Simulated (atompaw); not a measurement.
**Building the PAW (atompaw) potential for technetium (Tc) (PBE, scalar-relativistic).**

atompaw 4.2.0.5 was run on this input:

```
Tc 43
GGA-PBE scalarrelativistic loggrid 1500 logderivrange -9 5 351
5 5 4 0 0 0
5 0 0
5 1 0
4 2 5
0 0 0
c
c
c
v
v
c
c
v
v
c
v
2
2.20 1.85 1.50 1.20
n
n
y
3.3
n
bloechl sinc
3 0 ultrasoft
PWSCFOUT
UPFDX 0.0125d0 UPFXMIN -7.d0 UPFZMESH 43.d0
END
```

Command:

```bash
atompaw < Tc.input > Tc.log
```

Output (summary file):

```
Completed calculations for Tc (AE)

 Exchange-correlation type: GGA, Perdew-Burke-Ernzerhof

 Radial integration grid is logarithmic
 r0 =   2.0011262E-04 h =   8.6048428E-03   n =      1500 rmax =   8.0000000E+01

 Scalar relativistic calculation

 AEatom converged in  25 iterations
   nz     =  43.00
   delta  =       5.228003480281E-16

 All Electron Orbital energies:
  n  l      occupancy      energy
  1  0      2.0000000E+00 -1.5350286E+03
  2  0      2.0000000E+00 -2.2002298E+02
  3  0      2.0000000E+00 -3.9310141E+01
  4  0      2.0000000E+00 -6.5865143E+00
  5  0      0.0000000E+00 -1.3532413E+00
  2  1      6.0000000E+00 -1.9704015E+02
  3  1      6.0000000E+00 -3.1765055E+01
  4  1      6.0000000E+00 -4.5266990E+00
  5  1      0.0000000E+00 -9.6256704E-01
  3  2      1.0000000E+01 -1.9556083E+01
  4  2      5.0000000E+00 -1.6538156E+00

 Total energy
   Total                    :    -8569.49372852859051

 ---
 Completed calculations for Tc (SC)

 Exchange-correlation type: GGA, Perdew-Burke-Ernzerhof

 Radial integration grid is logarithmic
 r0 =   2.0011262E-04 h =   8.6048428E-03   n =      1500 rmax =   8.0000000E+01

 Scalar relativistic calculation

 SCatom converged in   4 iterations
   nz     =  43.00
   delta  =       1.584549668612E-15

 Valence Electron Orbital energies:
  n  l      occupancy      energy
   4  0      2.0000000E+00 -6.5865143E+00
   5  0      0.0000000E+00 -1.3532413E+00
   4  1      6.0000000E+00 -4.5266990E+00
   5  1      0.0000000E+00 -9.6256704E-01
   4  2      5.0000000E+00 -1.6538156E+00

 Total energy
   Total                    :    -8569.49372854616922
   Valence                  :     -393.78375300868424

 PAW parameters:
       lmax =            2
         rc =    2.2116065705409640
        irc =         1083
   rc_shape =    1.8619146836621856
    rc_vloc =    1.5014908159305458
    rc_core =    1.2004532120865536
   Vloc: Non norm-conserving form with l= 3;e=   0.0000E+00
   Projector type: Bloechl + Gram-Schmidt ortho.
   Sinc^2 compensation charge shape zeroed at   1.8619E+00

 Number of basis functions     6
 No.   n  nodes  l      Energy         Cp coeff         Occ
  1    4    3    0   -0.6586514E+01 -0.1351229E+02  0.2000000E+01
  2    5    4    0   -0.1353241E+01 -0.1755323E+02  0.0000000E+00
  3    4    2    1   -0.4526699E+01 -0.7604201E+01  0.6000000E+01
  4    5    3    1   -0.9625670E+00 -0.1005479E+02  0.0000000E+00
  5    4    1    2   -0.1653816E+01 -0.3248736E+01  0.5000000E+01
  6  999    2    2    0.3300000E+01 -0.4435010E+01  0.0000000E+00

 Eigenvalues of overlap operator (in the basis of projectors):
    1        4.66092114E-02
    2        2.98462310E-01
    3        6.21389537E-01
    4        2.10017419E+00
    5        3.63253143E+00
    6        4.82116065E+00

 Orbital leakage outside PAW augmentation regions
   orb  is_core?  %out_of_sphere
   1 0    T           0.00
   2 0    T           0.00
   3 0    T           0.00
   4 0    F           0.67
   5 0    F          75.34
   2 1    T           0.00
   3 1    T           0.00
   4 1    F           2.13
   5 1    F          88.01
   3 2    T           0.00
   4 2    F          17.65

 Summary of PAW energies
   Total valence energy     :   -393.78375634563076
   Smooth energy            :   -111.33400407699375
   One center               :   -282.44975226863704
   Smooth kinetic           :    130.22398692941709
   Vloc energy              :   -198.42755198910990
   Smooth exch-corr         :    -52.94514290796007
   One-center xc            :   -202.72667426268160
```

The run took about 2.9 s on one core of a shared server CPU.
